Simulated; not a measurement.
A structure relaxed at PBE0-D4/def2-SVP, charge 0, singlet:

```xyz
21

Ti    0.8414    0.4375   -1.5549
F    -0.7090   -0.3100   -2.0329
F     1.9427    0.9505   -0.2456
O     0.5939   -1.2615   -0.0065
C     1.7670   -1.6914    0.6568
C    -0.5304   -1.0207    0.8207
C    -0.5738    0.4426    1.2127
O    -0.6146    1.2486    0.0488
C    -1.9035    1.6229   -0.3978
H     1.5801   -2.6587    1.1515
H     2.1199   -0.9481    1.3887
H     2.5356   -1.8178   -0.1152
H    -1.4161   -1.2919    0.2276
H    -0.4939   -1.6685    1.7129
H    -1.4454    0.6542    1.8548
H     0.3385    0.7279    1.7570
H    -2.4007    2.2336    0.3736
H    -2.5206    0.7463   -0.6498
H    -1.7592    2.2242   -1.3036
F     0.6913    1.9268   -2.4415
F     1.9568   -0.5463   -2.4573
```

(1) Give its formula, name or SMILES and point group.

(2) Summarise the bond lengths by kind (pairs closer than 1.2 times the sum of covalent radii, bridged metal pairs left out).

Answers

(1) TiF4(dme) (C₄H₁₀F₄O₂Ti). Point group C2 (tolerance 0.1 Å).

(2) 4 × C–O 1.41 to 1.42 Å; 4 × F–Ti 1.74 to 1.79 Å; 2 × O–Ti 2.31 Å; 1 × C–C 1.52 Å; 10 × C–H 1.10 Å. The metal has 6 neighbours: F 1.79 Å, F 1.79 Å, O 2.31 Å, O 2.31 Å, F 1.74 Å, F 1.74 Å.

The PBE0-D4/def2-SVP relaxation behind this (21 atoms in its input) needed 32 s of wall time on 6 threads of Intel Xeon at 2.7 GHz. Launch command: `dft run in.yaml --threads 6 --pin off --events-out ev --progress --plain --max-ram 7833MiB`. The host was shared, so the time is rough. The program was a development build.
